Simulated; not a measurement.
Values are calculated unless marked as measured or tabulated.
Species: Ne3+. Configuration: 1s1 2s2 2p3 3p1 (not the ground configuration). Code: a radial shooting solver on a logarithmic mesh with Libxc functionals. Model: scalar-relativistic Kohn-Sham, MS2 meta-GGA, spin-polarised, spherical densities, finite nucleus; open shells are filled with parallel spins first; meta-GGA in the generalised Kohn-Sham scheme; Fermi nuclear charge, rms radius 3.0055 fm.

Unscreened Slater integrals over Kohn-Sham orbitals (cm^-1). They are taken over the spin-up orbitals.

F0(3p,3p): 88241
F2(3p,3p): 45963
F0(3p,2p): 117460
F2(3p,2p): 23200
G0(3p,2p): 9146.3
G2(3p,2p): 9414.2
F0(3p,2s): 115630
G1(3p,2s): 7030.9
F0(3p,1s): 130010
G1(3p,1s): 7876.7
F0(2p,2p): 309130
F2(2p,2p): 144760
F0(2p,2s): 289800
G1(2p,2s): 170410
F0(2p,1s): 427810
G1(2p,1s): 65792
F0(2s,2s): 277100
F0(2s,1s): 389330
G0(2s,1s): 33748
F0(1s,1s): 1357300

Derived for the open shells (J is the average intra-shell exchange parameter used in DFT+U). 2p: J = F2/5 = 28950 cm^-1. 3p: J = F2/5 = 9193 cm^-1.

The calculation behind this needed 0.09 s (wall time) on one thread of Intel Xeon Platinum 8488C. The host was shared, so the time is rough.
